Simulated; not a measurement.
Reactions of Ge₂H₆O (`[GeH3][O][GeH3]`).

Program: an electronic-structure code. Geometries: PBE0-D4/def2-TZVP. ΔE: electronic, gas phase. CCSD(T)/CBS is the MP2 limit (def2-TZVPP, def2-QZVPP) plus CCSD(T) − MP2 in def2-TZVPP, frozen cores. This one scheme is used for every species, atoms too. Open shells (•) are unrestricted, without spin–orbit coupling. For Ge outer-core shells are correlated without core-valence functions, so the limit isn't a true one: a few kJ/mol of doubt a bond, and 10 to 20 or more in all where bonds break to atoms. Scalar relativity is left out up to krypton. Each species was taken in one conformer, which may not be the lowest.

```
                                                                               reaction  CCSD/CBS(def2) (kcal/mol)  HF/CBS(def2) (kcal/mol)
                    `[GeH3][O][GeH3]` + `[SH][GeH3]` → `[GeH3][S][GeH3]` + `[OH][GeH3]`                       -4.5                     -0.8
         `[GeH3][O][GeH3]` + `C[SiH2]C1N=CO1` → `[GeH3][CH]1N=CO1` + `C[SiH2][O][GeH3]`                      -16.5                    -16.2
                                `[GeH3][O][GeH3]` + `BC` → `C[BH][GeH3]` + `[OH][GeH3]`                        8.7                     15.2
                    `[GeH3][O][GeH3]` + `C[SiH2]N` → `C[SiH2][NH][GeH3]` + `[OH][GeH3]`                        5.0                      7.4
                           `[GeH3][O][GeH3]` + `N=C=S` → `S=C=[N][GeH3]` + `[OH][GeH3]`                       -5.2                     -6.7
                  `[GeH3][O][GeH3]` + `C=N[SiH2]F` → `C=[N][GeH3]` + `F[SiH2][O][GeH3]`                      -11.1                    -10.6
                                       `[GeH3][O][GeH3]` + H• → `[GeH2][O][GeH3]`• + H₂                      -19.4                    -13.9
                      `[GeH3][O][GeH3]` + `N[SiH3]` → `[SiH3][NH][GeH3]` + `[OH][GeH3]`                        5.3                      7.5
        `[GeH3][O][GeH3]` + `O[SiH2]C#C[SiH3]` → `O[SiH2][GeH3]` + `[SiH3]C#C[O][GeH3]`                       32.3                     34.9
`[GeH3][O][GeH3]` + `[F][GeH2][CH2][SiH3]` → `[F][GeH2][CH2][GeH3]` + `[SiH3][O][GeH3]`                      -14.8                    -14.9
```

Task: Give the CCSD(T)/CBS values in the same order. (An estimate is asked.)

Result: The calculation gave: -4.9, -16.1, 8.4, 4.8, -4.6, -11.0, -19.4, 5.2, 32.0, -14.4 kcal/mol.

Largest T1 diagnostic: 0.019, for `N=C=S`.

Wall-clock times of runs on species here (2 to 13 atoms): PBE0-D4/def2-TZVPP single point (26 runs), 0.05 to 7 s each on 2 to 4 threads; MP2/def2-QZVPP single point (20 runs), 4.8 to 58 s each on 2 to 4 threads, plus one NVIDIA H100 GPU for one of the runs; CCSD(T)/def2-QZVPP single point (6 runs), 0.15 to 49 s each on 2 to 4 threads, plus one NVIDIA H100 GPU for 3 of the runs; PBE0-D4/def2-TZVP vibrational analysis (22 runs), 0.15 s to 9.8 min each on 2 to 4 threads. They ran on various AMD EPYC, Arm Neoverse and Intel Xeon processors (where recorded). Some hosts and some GPUs were shared with other jobs. The program was a development build.
